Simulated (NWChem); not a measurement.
```tsv
	SMILES	formula	geometry optimised at
A	[OH2]->[AuH]	AuH3O	PBE-D3(BJ)/def2-SVP
B	B(F)(C=C=C)F	C3H3BF2	PBE-D3(BJ)/def2-SVP
C	[OH][Sn]([OH])([OH])[SH]	SnH4SO3	PBE0/def2-SVP
D	[SH][In]([SH])[Cl]	InH2S2Cl	PBE0/def2-SVP
```

### Question
Rank by dipole moment, lowest first, as NWChem gives it at HCTH/407/def2-SVP; def2 core potentials past Kr. Flexible species stand in one conformer each, which need not be the lowest.

### Answer
C (0.84 D), B (2.07 D), D (3.01 D), A (4.76 D)
